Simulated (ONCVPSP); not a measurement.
Logarithmic derivatives: Ac (Z = 89), ONCV

| Property | Result |
| --- | --- |
| Element | actinium |
| Generator | ONCVPSP 4.0.1 |
| Type | optimised norm-conserving Vanderbilt (ONCV) |
| Functional | PBE |
| Relativity | scalar-relativistic |
| Frozen core | [Xe] 4f14 5d10 |
| Valence charge | 11 |
| Reference configuration | 6s2 6p6 6d1 7s1.75 7p0.25 |
| Partial waves | 6s+7s: rc 2.50 bohr, ncon 3, nbas 7, qcut 5 1/bohr, 2 projectors; 6p+7p: rc 3.40 bohr, ncon 5, nbas 8, qcut 4 1/bohr, 2 projectors; 6d: rc 4.00 bohr, ncon 3, nbas 7, qcut 3.2 1/bohr, 1 projector; f scattering state at 0.34 Ha: rc 4.05 bohr, ncon 4, nbas 7, qcut 2.5 1/bohr, 2 projectors, debl 0.3 Ha |
| Local potential | polynomial inside 1.65 bohr (lpopt 5, dvloc0 1 Ha) |
| Core correction | Teter function, fcfact 3, rcfact 1.1 |

In the f channel the program set the typed energies aside and used -0.010, 0.290 Ha.

The phase is arctan(r·R′/R) of the radial function R(r), unwrapped; energies in Ha, scanned from -3 to 5 Ha. A pole is an energy at which the radial function vanishes at the test radius. The pseudo phase is shifted by a multiple of π to meet the all-electron one at the reference energy, and phase errors are pseudo minus all-electron; the curves can meet again beyond the range given. Levels narrower than the energy grid can be missing from the lists of poles. Where the grid stepped over a known ghost or core level, its pole and its step of π were put in at the level’s energy.

```json
{"channel": "s", "radius (bohr)": "2.54", "reference energy (Ha)": "-0.15", "poles, all-electron": "-1.29, 3.02", "poles, pseudo": "-1.29, 0.71, 3.03", "unbroken range about the reference energy with phases within 0.05 rad": "below 0.6", "phase error 1 Ha above the reference energy (rad)": "-3.090"}
{"channel": "p", "radius (bohr)": "3.45", "reference energy (Ha)": "-0.05", "poles, all-electron": "-0.68, 1.47, 4.70", "poles, pseudo": "-0.68, 1.41, 2.39", "unbroken range about the reference energy with phases within 0.05 rad": "below 1.8", "phase error 1 Ha above the reference energy (rad)": "-0.003"}
{"channel": "d", "radius (bohr)": "4.06", "reference energy (Ha)": "-0.09", "poles, all-electron": "-2.96, 0.09, 1.58, 3.94", "poles, pseudo": "0.09, 1.37, 2.41, 4.81", "unbroken range about the reference energy with phases within 0.05 rad": "-3.0 to 0.5", "phase error 1 Ha above the reference energy (rad)": "-0.039"}
{"channel": "f", "radius (bohr)": "4.10", "reference energy (Ha)": "-0.01", "poles, all-electron": "0.02, 1.03, 2.72", "poles, pseudo": "0.02, 0.80, 2.25, 4.76", "unbroken range about the reference energy with phases within 0.05 rad": "below 0.5", "phase error 1 Ha above the reference energy (rad)": "-0.304"}
```

Note: no bound ghost flagged; GHOST(+) flagged for s at 19.3 eV, p at 57.2 eV.

Phases in the p channel:

```json
{"E (Ha)": "-2.98", "all-electron": "1.427", "pseudo": "1.427"}
{"E (Ha)": "-2.76", "all-electron": "1.419", "pseudo": "1.419"}
{"E (Ha)": "-2.54", "all-electron": "1.410", "pseudo": "1.410"}
{"E (Ha)": "-2.32", "all-electron": "1.399", "pseudo": "1.399"}
{"E (Ha)": "-2.10", "all-electron": "1.386", "pseudo": "1.386"}
{"E (Ha)": "-1.88", "all-electron": "1.370", "pseudo": "1.370"}
{"E (Ha)": "-1.66", "all-electron": "1.347", "pseudo": "1.347"}
{"E (Ha)": "-1.44", "all-electron": "1.314", "pseudo": "1.314"}
{"E (Ha)": "-1.22", "all-electron": "1.256", "pseudo": "1.256"}
{"E (Ha)": "-1.00", "all-electron": "1.086", "pseudo": "1.086"}
{"E (Ha)": "-0.78", "all-electron": "-1.158", "pseudo": "-1.158"}
{"E (Ha)": "-0.56", "all-electron": "-1.721", "pseudo": "-1.721"}
{"E (Ha)": "-0.34", "all-electron": "-1.875", "pseudo": "-1.875"}
{"E (Ha)": "-0.12", "all-electron": "-2.077", "pseudo": "-2.077"}
{"E (Ha)": "0.10", "all-electron": "-2.600", "pseudo": "-2.600"}
{"E (Ha)": "0.32", "all-electron": "-3.763", "pseudo": "-3.764"}
{"E (Ha)": "0.54", "all-electron": "-4.312", "pseudo": "-4.314"}
{"E (Ha)": "0.76", "all-electron": "-4.503", "pseudo": "-4.505"}
{"E (Ha)": "0.98", "all-electron": "-4.598", "pseudo": "-4.602"}
{"E (Ha)": "1.20", "all-electron": "-4.658", "pseudo": "-4.664"}
{"E (Ha)": "1.42", "all-electron": "-4.704", "pseudo": "-4.715"}
{"E (Ha)": "1.64", "all-electron": "-4.744", "pseudo": "-4.768"}
{"E (Ha)": "1.86", "all-electron": "-4.786", "pseudo": "-4.862"}
{"E (Ha)": "2.08", "all-electron": "-4.837", "pseudo": "-6.473"}
{"E (Ha)": "2.30", "all-electron": "-4.914", "pseudo": "-7.804"}
{"E (Ha)": "2.52", "all-electron": "-5.077", "pseudo": "-7.905"}
{"E (Ha)": "2.74", "all-electron": "-5.684", "pseudo": "-7.986"}
{"E (Ha)": "2.96", "all-electron": "-7.151", "pseudo": "-8.116"}
{"E (Ha)": "3.18", "all-electron": "-7.546", "pseudo": "-8.530"}
{"E (Ha)": "3.40", "all-electron": "-7.670", "pseudo": "-10.143"}
{"E (Ha)": "3.62", "all-electron": "-7.732", "pseudo": "-10.672"}
{"E (Ha)": "3.84", "all-electron": "-7.771", "pseudo": "-10.809"}
{"E (Ha)": "4.06", "all-electron": "-7.798", "pseudo": "-10.873"}
{"E (Ha)": "4.28", "all-electron": "-7.820", "pseudo": "-10.912"}
{"E (Ha)": "4.50", "all-electron": "-7.839", "pseudo": "-10.939"}
{"E (Ha)": "4.72", "all-electron": "-7.856", "pseudo": "-10.960"}
{"E (Ha)": "4.94", "all-electron": "-7.872", "pseudo": "-10.978"}
```

The ONCVPSP run behind this took 4.7 s on one thread (processor not recorded).
